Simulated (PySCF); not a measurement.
**Löwdin shares of the frontier orbitals**

Species: C7H6N2.
Structure used (GFN2-xTB), in Å, numbered top down from 1:
```xyz
15
C7H6N2 angstrom
N     -2.5910    2.0493   -0.4697
C     -1.9665    1.1722   -0.8529
C     -1.1818    0.0532   -1.3095
C     -0.7311   -0.8170   -0.1251
C      0.1858   -0.0402    0.7966
C      1.3365   -0.6983    1.4744
C      1.6621    0.0671    0.4599
C      2.5636    0.6192   -0.4174
N      3.2833    1.0850   -1.1837
H     -1.7890   -0.5338   -2.0040
H     -0.3100    0.4368   -1.8484
H     -0.2112   -1.6974   -0.5111
H     -1.6093   -1.1528    0.4329
H     -0.2929    0.8134    1.2709
H      1.6470   -1.3487    2.2541
```

Method: TDDFT PBE0/def2-SVPD, vertical, gas phase, core orbitals frozen in the response (PySCF 2.14.0, density-fitted response routines).

Frontier orbitals with the atoms that hold most of them (Löwdin shares over 4%, at most four atoms; ? is withheld):

| orbital | ε (eV) | atoms |
| --- | --- | --- |
| HOMO-3 | -9.72 | N1 36%, C2 27%, N9 7%, C3 6% |
| HOMO-2 | -9.66 | N1 45%, C2 34%, C3 9%, H11 4% |
| HOMO-1 | -9.08 | ? |
| HOMO | ? | C6 24%, C7 22%, N9 14%, C5 12% |
| LUMO | -2.27 | ? |
| LUMO+1 | -0.09 | N9 34%, C8 29%, C7 12%, C5 10% |
| LUMO+2 | 0.20 | C3 15%, C4 12%, C2 12%, H12 10% |

**Question.** Which atoms hold the HOMO-1, and with what shares?

**Answer.** C5 (bonded to 3 C and H) 20%; N9 (bonded to C) 18%; C7 (bonded to 3 C) 15%; C8 (bonded to C and N) 12%. By element: carbon 47% or more, nitrogen 18% or more.

**Question.** Which atoms hold the LUMO, and with what shares?

**Answer.** C6 (bonded to 2 C and H) 32%; C7 (bonded to 3 C) 23%; N9 (bonded to C) 19%; C8 (bonded to C and N) 14%. By element: carbon 69% or more, nitrogen 19% or more.

**Question.** What is the HOMO energy, and the HOMO–LUMO gap?

**Answer.** ε(HOMO) = -8.22 eV; the gap is 5.95 eV (0.2186 hartree).

**Question.** How does S1 compare with the orbital gap of 5.95 eV?

**Answer.** S1 is at 5.08 eV (f = 0.0015), 0.87 eV below the gap, made of HOMO-1→LUMO (93%). Its leading pair isn't HOMO and LUMO; the energies of that pair differ by 6.81 eV. Without the coupling terms of the response equations the lowest excitation would equal the gap.

**Question.** One configuration dominates each of S1, S2, S4 and S5. Which, and how do the shares of the two leading atoms of either orbital change from the occupied to the empty one?

**Answer.** 
- S1 (5.08 eV, f 0.0015), HOMO-1→LUMO (93%): C5 20% → at most 13%, N9 18% → 19%, C6 at most 12% → 32%, C7 15% → 23%
- S2 (5.27 eV, f 0.127), HOMO→LUMO (92%): C6 24% → 32%, C7 22% → 23%
- S4 (6.45 eV, f 0.0003), HOMO→LUMO+1 (94%): C6 24% → at most 11%, C7 22% → 12%, N9 14% → 34%, C8 at most 12% → 29%
- S5 (6.60 eV, f 0.0034), HOMO-2→LUMO (96%): N1 45% → at most 13%, C2 34% → at most 13%, C6 at most 4% → 32%, C7 at most 4% → 23%

Löwdin shares depend on the basis, the more so with diffuse functions.

One conformer stands for the species.

The TDDFT PBE0/def2-SVPD run behind this (15 atoms in its input) took 55 s (wall time) on one thread of Intel Xeon Platinum 8375C, with a peak memory of 0.88 GiB. The host was shared with other jobs, which can slow a run.
